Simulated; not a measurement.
An input meant for Cu(C2H4)Br (C2H4BrCu) (charge 0, triplet; atoms displaced at random, 0.08 Å in each coordinate).

```yaml
crystal:
  periodic: [false, false, false]
  atoms:
    - {symbol: Cu, position_ang: [0.018380, 0.001956, -1.239041]}
    - {symbol: C, position_ang: [-0.417067, 0.613565, 0.634151]}
    - {symbol: C, position_ang: [0.485364, -0.509962, 0.690006]}
    - {symbol: H, position_ang: [0.124580, 1.516901, 0.901414]}
    - {symbol: H, position_ang: [-1.388300, 0.505836, 0.770970]}
    - {symbol: H, position_ang: [-0.108244, -1.709970, 0.758311]}
    - {symbol: H, position_ang: [1.576251, -0.536104, 0.858293]}
    - {symbol: Br, position_ang: [-0.028418, -0.032085, -3.399678]}
basis:
  gaussian: {orbitals: def2-SVP, fitting: {mean_field: cc-pVTZ-jkfit}}
magnetization: {spin_polarized: true, initial_magnetization: 2}
hamiltonian: {xc: {name: BLYP}}
scf: {omitted_lower_state_checks: [starts]}
output: {forces: true}
```

```sh
$ dft run in.yaml --threads 4 --pin off --events-out ev --progress --plain --max-ram 3916MiB
```

(1) Predict how the program answers.

Results:

(1) The input was rejected before any iteration.
```
Functional definition: BLYP
Error: [file] the basis set cc-pVTZ-JKFIT has no functions for Cu
```

The run behind this (8 atoms in its input) lasted 0.1 s of wall time on 4 threads of Arm Neoverse V1. The host was shared, so the time is rough. The program was a development build.
